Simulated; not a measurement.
`F[Si](F)([SiH3])[SiH3]` → `F[SiH](F)[SiH3]` + `[SiH2]` at 500 K and 1 bar (silylene loss).

Computed with an electronic-structure code on PBE0-D4/def2-TZVP structures; ΔE is electronic, products minus reactants. CCSD(T)/CBS is the MP2 limit (def2-TZVPP, def2-QZVPP) plus CCSD(T) − MP2 in def2-TZVPP, frozen cores. This one scheme is used for every species.

| species | CCSD(T)/CBS energy (Eh) | H − E (kJ/mol) | S (J/(mol·K)) |
| --- | --- | --- | --- |
| `F[Si](F)([SiH3])[SiH3]` | -1070.54606 | 205.5 | 473.1 |
| `F[SiH](F)[SiH3]` | -780.26920 | 145.1 | 389.2 |
| `[SiH2]` | -290.19011 | 48.0 | 226.5 |

H − E and S are ideal-gas, rigid-rotor, harmonic terms from PBE0-D4/def2-TZVP. 1 Eh = 2625.50 kJ/mol, R = 8.31446 J/(mol·K).

**Question.** By hand: ΔE, ΔH, ΔS and ΔG.

**Answer.** ΔE = (-780.26920) + (-290.19011) − (-1070.54606) = 0.08675 Eh = 227.8 kJ/mol. Δ(H − E) = 145.1 + 48.0 − 205.5 = -12.4, so ΔH = 215.4 kJ/mol. ΔS = 389.2 + 226.5 − 473.1 = 142.6 J/(mol·K). ΔG = 215.4 − 500 × (142.6)/1000 = 144.1 kJ/mol.

**Question.** By hand: the equilibrium constant, and the temperature at which ΔG would vanish if ΔH and ΔS stayed fixed.

**Answer.** log₁₀ K = −ΔG/(RT ln 10) = -15.1. ΔG = 0 at ΔH/ΔS = 1511 K.

The number of gas molecules changes by +1, which sets the sign of ΔS. A doubt of 5 kJ/mol in ΔE shifts log₁₀ K by 0.5 here. These are equilibria of isolated gas molecules and say nothing of rates. Largest T1 diagnostic: 0.014 (customary marks: 0.02 for closed shells, 0.045 for open ones).

Wall times of runs on species here (3 to 11 atoms): CCSD(T)/def2-QZVPP single point, 2.1 s on 2 threads; MP2/def2-QZVPP single point (2 runs), 18 to 20 s each on 2 to 4 threads; PBE0-D4/def2-TZVP relaxation (3 runs), 1.3 to 22 s each on 2 to 4 threads; PBE0-D4/def2-TZVP vibrational analysis (3 runs), 0.9 s to 2.2 min each on 2 to 4 threads. The processor was AMD EPYC 7B13 (where recorded). Some hosts were shared with other jobs. The program was a development build.
